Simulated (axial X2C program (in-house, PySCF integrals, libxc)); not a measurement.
Which molecule has these constants?

Calculated with an in-house relativistic program for diatomic molecules, spin-free (one-electron X2C) or two-component (2c: spin–orbit coupling with atomic mean-field Coulomb and Gaunt terms, which also bring small scalar terms), in Dyall basis sets with cores contracted in-house; open shells are unrestricted.

A two-component PBE0 calculation in a Dyall 3-zeta basis gave Re = 2.155 Å, ωe = 468.9 cm⁻¹, De = 5.10 eV, dipole magnitude 1.67 D, Ω = 0.

Question: Which molecule is it?
A. AlBr
B. AlI
C. AlCl
D. AlAt

Answer: C. The others have AlAt 2.668 Å and 275.7 cm⁻¹ (Ω = 0); AlI 2.561 Å and 309.7 cm⁻¹ (Ω = 0); AlBr 2.318 Å and 369.7 cm⁻¹ (Ω = 0).

Each entry is the lowest single determinant of a limited PBE0 search at one distance. De goes to single-determinant-based atoms at the same level (for ions the charge split of lowest energy) and is withheld (n/a) where an atom does not fit its ground term or J level. Main or longest-lived isotopes. Some light 2c atoms are not at their ground J level, so De misses part of their lowering (0.04 eV or less). The functionals have no current term, which raises determinants with orbital currents.

Timing: 4 timed runs behind this (inputs of 2 atoms) needed 1.8 to 4.5 s of wall time each, on 1 to 2 threads of various Arm Neoverse and Intel Xeon processors. The hosts were shared, so the times are rough.
